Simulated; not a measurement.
Coupled-cluster diagnostics for [Mo(1,2-C2B9H11)(CO)3]2- (C5H11B9MoO3²⁻).

Geometry of the singlet (r2SCAN-D4/def2-SVP):

Cartesian coordinates in Å:
```
B 1.1643 0.5377 0.7697
B 0.2210 1.9045 -1.6112
B 1.6298 1.1109 -0.8680
B 0.6319 0.2452 -2.0418
B -1.1126 1.8334 -0.4103
B -1.0578 0.6751 -1.7532
B -0.5242 1.0350 1.0804
B -1.4893 0.1071 -0.1047
B 0.5611 2.1050 0.1408
C -0.3835 -0.7261 -1.0492
C 1.1076 -0.4842 -0.5587
C 0.2510 -3.3025 0.8303
C -1.7667 -2.1274 2.1355
C 0.7377 -1.7331 2.9418
Mo -0.1770 -1.4753 1.2674
O 0.5319 -4.4114 0.5057
O -2.7571 -2.5114 2.6587
O 1.3126 -1.8710 3.9677
H -0.5958 -1.6705 -1.5558
H 2.1203 0.5032 1.5127
H 0.3489 2.7867 -2.4345
H 2.7874 1.3122 -1.1618
H 1.0480 -0.2071 -3.0825
H -1.9695 2.6955 -0.3902
H 1.8330 -1.2768 -0.7563
H -1.8272 0.5641 -2.6819
H -0.9429 1.4809 2.1305
H -2.6393 -0.2700 -0.0541
H 0.9564 3.1703 0.5731
```

In the def2 sets Mo takes a core potential; there is no spin–orbit coupling. Correlated methods freeze 17 core orbitals; core or outer-core shells of Mo are correlated, in sets that lack core-valence functions. A multiply charged anion in the gas phase is held together partly by the finite basis. Another isomer (singlet) lies 0.68 eV lower at PBE0-D4/def2-TZVP; other spin states weren't run for this one.

(1) Estimate the CCSD(T) correlation energy, the shares of MP2 and (T), T1 and the reference's ⟨S²⟩ for: charge -2, singlet, own geometry in def2-SVP; and the rough time on 2 threads of AMD EPYC 7R13 on a shared host and a share (18 GiB) of an NVIDIA H100 80GB HBM3.

Results:

(1) 
| state | basis | correlation (eV) | MP2 share (%) | (T) share (%) | T1 | ⟨S²⟩ (pure) | wall time |
| --- | --- | --- | --- | --- | --- | --- | --- |
| charge -2, singlet, own geometry | def2-SVP | -74.102 | 96.6 | 5.4 | 0.018 | 0.00 (0.00) | 35 s |
Customary marks for T1 are 0.02 (closed shells), 0.045 (open shells) and about 0.05 (3d metals). T1 stays under 0.02 throughout.
